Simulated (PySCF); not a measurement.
Molecule: `Nc1ccccc1Br`, C₆H₆BrN.

Mapped SMILES: `[NH2:1][c:2]1[cH:3][cH:4][cH:5][cH:6][c:7]1[Br:8]`. Each H is labelled by its parent atom.

Geometry PBE0-D3(BJ)/def2-SVP throughout; GIAO in PySCF, gas phase, one conformer, non-relativistic; equivalent atoms averaged; functional PBE0.

Question: How do the absolute shieldings σ depend on the basis set? (a selection of nuclei; ppm; last column core-seconds on 1 thread of an Arm Neoverse V2, shared host)

Answer: 
```tsv
basis set	functions	N1	C2	C6	C4	C5	C3	H(C4)	H(C3)	H(N1)	core-s
STO-3G	59	258.3	120.7	123.4	125.4	130.9	135.8	25.92	26.68	29.34	6.7
pcSseg-0	100	189.4	41.6	50.8	55.0	67.5	71.9	25.88	26.51	29.97	9.9
6-31G	102	200.0	62.8	70.1	74.9	86.0	89.8	25.61	26.21	29.55	14
6-31G*	142	197.8	58.0	66.5	71.5	83.1	87.1	25.04	25.70	28.91	21
cc-pVDZ	155	201.1	53.8	64.1	68.7	80.6	84.8	24.36	24.96	27.99	20
def2-SVP	160	198.6	52.5	62.8	67.3	79.4	83.3	24.49	25.02	27.99	23
pcSseg-1	190	186.6	34.8	45.3	50.4	62.7	67.4	24.13	24.67	27.51	23
aug-cc-pVDZ	251	199.3	51.8	63.1	67.9	79.2	83.0	24.14	24.67	27.43	42
def2-TZVP	301	190.0	35.9	47.9	53.1	65.6	69.7	24.25	24.78	27.75	52
```

Question: Which nucleus among those listed moves most, in ppm?

Answer: C2 (aromatic carbon bearing nitrogen): from 34.8 ppm with pcSseg-1 to 120.7 ppm with STO-3G. The smallest spread is 1.79 ppm, at H(C4). Proton shifts span only some 12 ppm, so a few tenths of a ppm matter as much there as several ppm in carbon.

Question: Taking the largest basis, def2-TZVP (301 functions), as the yardstick, rank the others by their worst heavy-atom deviation.

Answer: pcSseg-1 3.4 ppm (190 functions), pcSseg-0 5.7 ppm (100 functions), aug-cc-pVDZ 15.9 ppm (251 functions), def2-SVP 16.6 ppm (160 functions), cc-pVDZ 17.9 ppm (155 functions), 6-31G* 22.1 ppm (142 functions), 6-31G 26.9 ppm (102 functions), STO-3G 84.8 ppm (59 functions).

Relativistic effects, spin–orbit coupling among them, are left out; they matter for Br and for the light atoms bonded to it.

A small basis that lands close on one nucleus may do so by chance; judge by the trend and by all nuclei.
